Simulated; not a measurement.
Reactions of CH$_{6}$AlFOSi (`[OH][Al]([F])[CH2][SiH3]`).

Isolated molecules relaxed with PBE0-D4/def2-TZVP; ΔE leaves out vibrations. CBS: MP2 limit from def2 TZ/QZ plus the TZ coupled-cluster correction, frozen cores. This one scheme is used for every species. Functionals use def2-TZVPP. B3LYP here is the variant with VWN-RPA as its local correlation; programs differ in this. Elements past krypton have def2 core potentials. For Ge, Sn outer-core shells are correlated without core-valence functions, which leaves a few kJ/mol of doubt a bond. Scalar relativity is left out up to krypton. Each species was taken in one conformer, which may not be the lowest.

```tsv
reaction	ωB97X-V (kJ/mol)	B3LYP-D4 (kJ/mol)	PBE-D4 (kJ/mol)	HF/CBS(def2) (kJ/mol)	CCSD(T)/CBS(def2) (kJ/mol)
`[OH][Al]([F])[CH2][SiH3]` + `C[SiH2][GeH2][SH]` → `[CH3][Al]([F])[CH2][SiH3]` + `O[SiH2][GeH2][SH]`	61	62	62	56	63
`[OH][Al]([F])[CH2][SiH3]` + `OB(Cl)CF` → `FCB(Cl)O[SiH3]` + `[CH3][Al]([OH])[F]`	-90	-96	-78	-111	-92
`[OH][Al]([F])[CH2][SiH3]` + H₂ → `[CH3][Al]([OH])[F]` + SiH₄	-17	-18	-12	-37	-12
`[OH][Al]([F])[CH2][SiH3]` + `CC[Si]O` → `CC[Si]O[SiH3]` + `[CH3][Al]([OH])[F]`	-84	-92	-72	-107	-86
`[OH][Al]([F])[CH2][SiH3]` + CH₃OH → `C[O][Al]([OH])[F]` + `C[SiH3]`	-111	-115	-100	-129	-110
`[OH][Al]([F])[CH2][SiH3]` + `[NH2][Sn][OH]` → `[NH2][Sn][O][SiH3]` + `[CH3][Al]([OH])[F]`	-101	-107	-90	-122	-103
```

Largest T1 diagnostic: 0.017, for `[NH2][Sn][OH]`.

Wall times of runs on species here (2 to 13 atoms): PBE-D4/def2-TZVPP single point (16 runs), 0.1 to 5 s each on 2 to 4 threads; CCSD(T)/def2-TZVPP single point (16 runs), 0.1 s to 6.4 min each on 2 to 4 threads, plus one NVIDIA H100 GPU for one of the runs. They ran on various Arm Neoverse and Intel Xeon processors (where recorded). Some hosts and some GPUs were shared with other jobs. The program was a development build.
